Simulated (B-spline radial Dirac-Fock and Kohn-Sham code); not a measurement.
# How the binding energies of Sg³⁰⁺ add up

System: seaborgium as Sg³⁰⁺, 1s2 2s2 2p6 3s2 3p6 3d10 4s2 4p6 4d10 4f14 5s2 5p6 5d8 (predicted ground configuration); nuclear rms radius 5.9666 fm (A = 269).

Input of the calculation (task.json; shells as n, l, electrons):

```json
{"items": [{
  "Z": 106,
  "q": 30,
  "cfg": [[1, 0, 2], [2, 0, 2], [2, 1, 6], [3, 0, 2], [3, 1, 6], [3, 2, 10], [4, 0, 2], [4, 1, 6], [4, 2, 10], [4, 3, 14], [5, 0, 2], [5, 1, 6], [5, 2, 8]],
  "A": 269,
  "rrms": 5.9666,
  "do": ["binding"]
}]}
```

Launch: `python xray_run.py task.json out`

Level of theory: multi-electron Dirac-Fock with separately optimised hole states, Breit and Lamb-shift corrections added in first order; a radial B-spline solver. Electron correlation is not included. Energies are counted from the vacuum level. Subshells whose hole state is unreliable or did not converge are left out.

All terms are in eV, carry their sign (relaxation lowers the binding energy) and add up to the binding energy; ⟨r⟩ is the mean radius of the orbital in the initial state.

```
subshell  −ε (Koopmans)  relaxation    Gaunt  retardation      QED  binding energy  ⟨r⟩ (bohr)
       K       166960.6     -106.33  -886.04        86.26  -429.33        165625.1       0.011
      L1        33952.6      -57.35  -118.19         9.88   -78.52         33708.4       0.045
      L2        32933.1      -64.60  -195.70        15.70   -12.81         32675.7       0.035
      L3        24956.7      -54.67  -112.52        29.19   -11.48         24807.2       0.048
      M1         9683.6      -27.76   -25.49         2.33   -18.14          9614.5       0.117
      M2         9210.3      -29.78   -40.96         2.56    -3.50          9138.6       0.109
      M3         7288.7      -24.65   -23.08         6.28    -3.33          7243.9       0.131
      N1         3327.6       -8.97    -6.80         0.66    -5.11          3307.4       0.252
      N2         3102.6       -9.33   -10.78         0.66    -0.87          3082.3       0.248
      N3         2556.3       -7.08    -5.61         1.68    -0.88          2544.5       0.287
      N6         1654.2       -8.33    -0.75        -0.05     0.36          1645.5       0.269
      N7         1627.3       -8.00    -0.14        -0.03     0.26          1619.4       0.275
      O1         1413.0       -1.55    -2.10         0.21    -1.55          1408.0       0.493
      O2         1309.9       -1.56    -3.17         0.19    -0.25          1305.2       0.500
      O3         1144.5       -1.10    -1.65         0.53    -0.26          1142.0       0.563
    O4,5          971.9       -0.97    -0.78         0.12     0.07           970.4       0.602
```

For the deepest level, K (1s), the Breit terms make up -0.483 % of the binding energy, QED -0.259 % and orbital relaxation -0.064 %.

Going to the tabulated ground configuration of the next ion removes an electron from O4,5 (5d), computed at 970.4 eV. NIST lists 958 ± 4 eV as the ionisation energy of this species (theoretical), -12.37 eV from the computed value. Where a p, d or f shell is open in either ion the computed value averages over both j values and all terms, while the table refers to the lowest levels; that difference holds spin-orbit splitting (largest in heavy or highly charged ions), term energies where several electrons share open shells, and correlation, and it can reach 10 % or more.
